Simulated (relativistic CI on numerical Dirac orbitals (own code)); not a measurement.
**Fl III: computed level list**

These numbers are calculated, not measured: Dirac-Coulomb-Breit CI, separate exchange-only KLI orbitals for each configuration, model QED (radiative potential, 1s self-energy scaled to tabulated hydrogen-like ionisation energies up to Z = 110 and extrapolated), valence Slater integrals scaled by 0.85, P86 correlation energy added to each configuration (own radial code, finite nucleus).

Configurations in the expansion (outside the closed core [Rn] 5f14): 6d10.7s2, 6d10.7s.7p, 6d10.7s.7d, 6d9.7s2.7p, 6d9.7s2.6f, 6d10.7s.8s, 6d10.7s.8p, 6d9.7s2.8s, 6d10.7s.6f, 6d10.7s.9s, 6d9.7s2.8p, 6d9.7s2.7d, 6d10.7s.8d, 6d10.7s.9p, 6d10.7p.7d, 6d10.7s.7f, 6d9.7s2.9s, 6d10.7s.5g, 6d10.7s.10s, 6d10.7s.9d, 6d10.7s.10p, 6d9.7s2.8d, 6d9.7s2.9p, 6d10.7s.10d, 6d9.7s2.7f, 6d9.7s2.5g, 6d9.7s2.10s, 6d10.7p2, 6d9.7p3, 6d9.6f.7p2, 6d10.7d2, 6d9.7p.7d2, 6d9.6f.7d2, 6d10.6f2, 6d9.6f2.7p, 6d9.6f3, 6d10.6f.7p. Double excitations out of closed p, d and f shells are left out; levels of such configurations are missing from the list, as are those of other unlisted configurations, and high levels can miss mixing partners. These lack a partner that the ground configuration has and come out too high: 6d9.7s2.8s, 6d9.7s2.8p, 6d9.7s2.7d, 6d9.7s2.9s, 6d9.7s2.8d.

| No. | Configuration | Term | J | E (eV) | % | Landé g | jj configuration (%) |
| --- | --- | --- | --- | --- | --- | --- | --- |
| 1 | 6d10.7s2 | 1S | 0 | 0.0000 | 99 |  | closed (99) |
| 2 | 6d10.7s.7p | 3P° | 0 | 7.9722 | 99 |  | 7s 7p1/2 (99) |
| 3 | 6d10.7s.7p | 3P° | 1 | 8.7853 | 77 | 1.390 | 7s 7p1/2 (94) |
| 4 | 6d9.7s2.7p | 3P° | 2 | 10.2290 | 56 | 1.330 | 6d5/2^5 7p1/2 (96) |
| 5 | 6d9.7s2.7p | 3F° | 3 | 10.6679 | 47 | 1.105 | 6d5/2^5 7p1/2 (100) |
| 6 | 6d9.7s2.7p | 3F° | 2 | 14.2285 | 71 | 0.846 | 6d3/2^3 6d5/2^6 7p1/2 (85) |
| 7 | 6d10.7s.7p | 3P° | 2 | 14.6540 | 81 | 1.385 | 7s 7p3/2 (81) |
| 8 | 6d9.7s2.7p | 3D° | 1 | 15.0751 | 32 | 0.970 | 6d3/2^3 6d5/2^6 7p1/2 (65) |
| 9 | 6d10.7s.7p | 1P° | 1 | 15.9313 | 42 | 1.070 | 7s 7p3/2 (44) |
| 10 | 6d9.7s2.7p | 3F° | 4 | 16.8152 | 99 | 1.250 | 6d5/2^5 7p3/2 (99) |
| 11 | 6d9.7s2.7p | 1D° | 2 | 17.2197 | 50 | 1.203 | 6d5/2^5 7p3/2 (95) |
| 12 | 6d9.7s2.7p | 3D° | 3 | 17.4723 | 72 | 1.242 | 6d5/2^5 7p3/2 (99) |
| 13 | 6d9.7s2.7p | 1P° | 1 | 17.9263 | 63 | 1.091 | 6d5/2^5 7p3/2 (68) |
| 14 | 6d9.7s2.7p | 3P° | 0 | 20.5436 | 98 |  | 6d3/2^3 6d5/2^6 7p3/2 (98) |
| 15 | 6d10.7p2 | 3P | 0 | 20.7475 | 74 |  | 7p1/2^2 (98) |
| 16 | 6d9.7s2.7p | 3F° | 3 | 21.0302 | 50 | 1.069 | 6d3/2^3 6d5/2^6 7p3/2 (99) |
| 17 | 6d9.7s2.7p | 3D° | 1 | 21.0968 | 47 | 0.976 | 6d3/2^3 6d5/2^6 7p3/2 (97) |
| 18 | 6d10.7s.8s | 3S | 1 | 21.3734 | 99 | 1.999 | 7s 8s (99) |
| 19 | 6d9.7s2.7p | 3D° | 2 | 21.3760 | 54 | 1.069 | 6d3/2^3 6d5/2^6 7p3/2 (98) |
| 20 | 6d10.7s.8s | 1S | 0 | 21.8367 | 98 |  | 7s 8s (98) |
| 21 | 6d10.7s.7d | 1D | 2 | 23.3260 | 60 | 1.059 | 7s 7d3/2 (86) |
| 22 | 6d10.7s.7d | 3D | 1 | 23.3814 | 99 | 0.502 | 7s 7d3/2 (99) |
| 23 | 6d10.7s.7d | 3D | 2 | 23.5208 | 63 | 1.114 | 7s 7d5/2 (86) |
| 24 | 6d10.7s.7d | 3D | 3 | 23.5918 | 85 | 1.334 | 7s 7d5/2 (85) |
| 25 | 6d10.7s.8p | 3P° | 0 | 23.9365 | 100 |  | 7s 8p1/2 (100) |
| 26 | 6d10.7s.8p | 3P° | 1 | 24.0106 | 74 | 1.376 | 7s 8p1/2 (98) |
| 27 | 6d9.7s2.8s | 3D | 3 | 24.1831 | 86 | 1.334 | 6d5/2^5 8s (86) |
| 28 | 6d9.7s2.8s | 1D | 2 | 24.2240 | 56 | 1.070 | 6d5/2^5 8s (95) |
| 29 | 6d10.7s.8p | 3P° | 2 | 25.3880 | 99 | 1.500 | 7s 8p3/2 (99) |
| 30 | 6d10.7s.8p | 1P° | 1 | 25.6477 | 72 | 1.124 | 7s 8p3/2 (97) |
| 31 | 6d10.7p2 | 3P | 1 | 25.8362 | 97 | 1.507 | 7p1/2 7p3/2 (97) |
| 32 | 6d9.7s2.7d | 3S | 1 | 25.9304 | 53 | 1.726 | 6d5/2^5 7d3/2 (86) |
| 33 | 6d9.7s2.7d | 3G | 4 | 26.1298 | 50 | 1.035 | 6d5/2^5 7d3/2 (98) |
| 34 | 6d9.7s2.7d | 3D | 2 | 26.2119 | 45 | 1.272 | 6d5/2^5 7d3/2 (92) |
| 35 | 6d10.7s.6f | 3F° | 4 | 26.2216 | 98 | 1.250 | 7s 6f7/2 (98) |
| 36 | 6d10.7s.6f | 3F° | 3 | 26.2272 | 94 | 1.080 | 7s 6f7/2 (61) |
| 37 | 6d10.7s.6f | 3F° | 2 | 26.2392 | 98 | 0.667 | 7s 6f5/2 (98) |
| 38 | 6d9.7s2.7d | 3F | 3 | 26.3301 | 48 | 1.114 | 6d5/2^5 7d3/2 (98) |
| 39 | 6d9.7s2.7d | 1P | 1 | 26.3660 | 58 | 1.011 | 6d5/2^5 7d5/2 (87) |
| 40 | 6d9.7s2.7d | 3G | 5 | 26.3920 | 100 | 1.200 | 6d5/2^5 7d5/2 (100) |
| 41 | 6d10.7p2 | 1D | 2 | 26.3948 | 50 | 1.168 | 7p1/2 7p3/2 (84) |
| 42 | 6d10.7s.6f | 1F° | 3 | 26.4103 | 89 | 1.008 | 7s 6f5/2 (58) |
| 43 | 6d9.7s2.7d | 1D | 2 | 26.5813 | 55 | 1.105 | 6d5/2^5 7d5/2 (92) |
| 44 | 6d9.7s2.7d | 3D | 3 | 26.5908 | 52 | 1.169 | 6d5/2^5 7d5/2 (97) |
| 45 | 6d9.7s2.7d | 3F | 4 | 26.6394 | 85 | 1.213 | 6d5/2^5 7d5/2 (98) |
| 46 | 6d9.7s2.8p | 3P° | 2 | 26.6908 | 54 | 1.317 | 6d5/2^5 8p1/2 (98) |
| 47 | 6d9.7s2.8p | 3F° | 3 | 26.7380 | 43 | 1.099 | 6d5/2^5 8p1/2 (94) |
| 48 | 6d9.7s2.7d | 3P | 0 | 27.0635 | 50 |  | 6d5/2^5 7d5/2 (85) |
| 49 | 6d10.7s.9s | 3S | 1 | 27.5367 | 98 | 1.990 | 7s 9s (98) |
| 50 | 6d10.7s.9s | 1S | 0 | 27.7142 | 88 |  | 7s 9s (88) |
| 51 | 6d9.7s2.8p | 3F° | 4 | 28.1004 | 99 | 1.250 | 6d5/2^5 8p3/2 (99) |
| 52 | 6d9.7s2.8s | 3D | 1 | 28.1052 | 94 | 0.504 | 6d3/2^3 6d5/2^6 8s (94) |
| 53 | 6d9.7s2.8s | 3D | 2 | 28.1591 | 56 | 1.100 | 6d3/2^3 6d5/2^6 8s (96) |
| 54 | 6d9.7s2.8p | 1P° | 1 | 28.1644 | 55 | 1.119 | 6d5/2^5 8p3/2 (95) |
| 55 | 6d9.7s2.8p | 1D° | 2 | 28.1793 | 48 | 1.185 | 6d5/2^5 8p3/2 (99) |
| 56 | 6d9.7s2.8p | 3D° | 3 | 28.2667 | 73 | 1.245 | 6d5/2^5 8p3/2 (100) |
| 57 | 6d10.7s.8d | 3D | 1 | 28.3948 | 94 | 0.501 | 7s 8d3/2 (94) |
| 58 | 6d10.7s.8d | 3D | 2 | 28.4044 | 80 | 1.138 | 7s 8d3/2 (92) |
| 59 | 6d10.7s.8d | 3D | 3 | 28.5125 | 99 | 1.333 | 7s 8d5/2 (99) |
| 60 | 6d10.7s.9p | 3P° | 0 | 28.5895 | 100 |  | 7s 9p1/2 (100) |
| 61 | 6d10.7s.9p | 3P° | 1 | 28.6038 | 68 | 1.345 | 7s 9p1/2 (98) |
| 62 | 6d10.7s.8d | 1D | 2 | 28.6495 | 75 | 1.051 | 7s 8d5/2 (86) |
| 63 | 6d9.7s2.6f | 3P° | 0 | 28.7822 | 98 |  | 6d5/2^5 6f5/2 (98) |
| 64 | 6d9.7s2.6f | 3P° | 1 | 28.8791 | 75 | 1.270 | 6d5/2^5 6f5/2 (86) |
| 65 | 6d9.7s2.6f | 3H° | 6 | 28.9418 | 99 | 1.167 | 6d5/2^5 6f7/2 (99) |
| 66 | 6d9.7s2.6f | 3P° | 2 | 28.9465 | 42 | 1.266 | 6d5/2^5 6f7/2 (82) |
| 67 | 6d9.7s2.6f | 1H° | 5 | 29.0327 | 52 | 1.016 | 6d5/2^5 6f5/2 (94) |
| 68 | 6d9.7s2.6f | 3D° | 3 | 29.1193 | 54 | 1.212 | 6d5/2^5 6f7/2 (56) |
| 69 | 6d9.7s2.6f | 3F° | 2 | 29.1232 | 37 | 0.908 | 6d5/2^5 6f5/2 (79) |
| 70 | 6d9.7s2.6f | 3F° | 4 | 29.1464 | 66 | 1.195 | 6d5/2^5 6f7/2 (85) |

Energies count from the lowest computed level; ° marks odd parity. Filled j subshells are mostly left out of the jj labels.

The mean weight of the leading LS term, summed over parents, in these 70 levels is 72 %, and that of the leading jj configuration (from the same eigenvectors) 91 %, so jj coupling describes them better and the LS labels are nominal.

For a near-neutral ion this model can misplace configurations by up to about 10,000 cm⁻¹ (more where the count of f electrons changes) and terms by 10 to 25 % of their spread. Rates follow the energies as ν³ (E1, M1) or ν⁵ (E2), so they and the lifetimes can be off by large factors. The fine structure of a lone outer electron comes out too small, for d and f at times inverted, and misplaced configurations move strength between like terms.

LS names give the leading component of a level, which can be under half, so a name can repeat, a term be missing and a line seem to break the LS rules.

The calculation behind this took 8.2 s on one thread of Arm Neoverse V2. The host was shared, so the time is rough.
